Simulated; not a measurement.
Cf XXXIV, configuration [Kr] 4d10 4f14 5s2 5p3 (the NIST ground configuration). All-electron calculation, Dirac Kohn-Sham, PBE, spin-unpolarised, spherical densities, point nucleus; open shells are shared between the two j in proportion to 2j + 1. Program: a radial shooting solver on a logarithmic mesh with Libxc functionals.

Radial electron density D(r) = 4 pi r^2 rho(r):

r (bohr),D(r) (e/bohr)
0.0009887,32.89
0.001133,38.65
0.001287,44.82
0.001463,51.75
0.001676,59.98
0.001905,68.53
0.002183,78.42
0.002481,88.40
0.002842,99.52
0.00323,110.2
0.003672,120.9
0.004207,131.6
0.004781,140.7
0.005477,148.8
0.006225,154.4
0.007132,157.6
0.008106,158.0
0.009213,155.8
0.01056,151.2
0.012,145.7
0.01374,140.3
0.01562,137.1
0.0179,137.6
0.02034,142.9
0.02312,152.6
0.02649,166.4
0.0301,179.5
0.03449,189.5
0.0392,191.9
0.04491,185.7
0.05104,173.9
0.05801,161.5
0.06646,154.6
0.07554,158.3
0.08654,171.3
0.09836,184.2
0.1127,187.7
0.1281,175.5
0.1456,152.4
0.1668,128.7
0.1895,118.9
0.2172,123.8
0.2468,133.1
0.2828,133.2
0.3214,117.7
0.3653,91.52
0.4185,62.74
0.4756,41.89
0.5449,27.22
0.6193,17.75
0.7096,10.09
0.8064,4.926
0.9166,1.899
1.05,0.5068
1.193,0.1047
1.367,0.01311
1.554,0.001214

D(r) has 4 maxima, at r = 0.00773, 0.0383, 0.108, 0.265 bohr, and minima at 0.0165, 0.0675, 0.193 bohr, inside which lie 2.11, 10.78, 30.42 electrons.

Run time: the calculation behind this took 0.15 s (wall time) on one thread (processor not recorded).
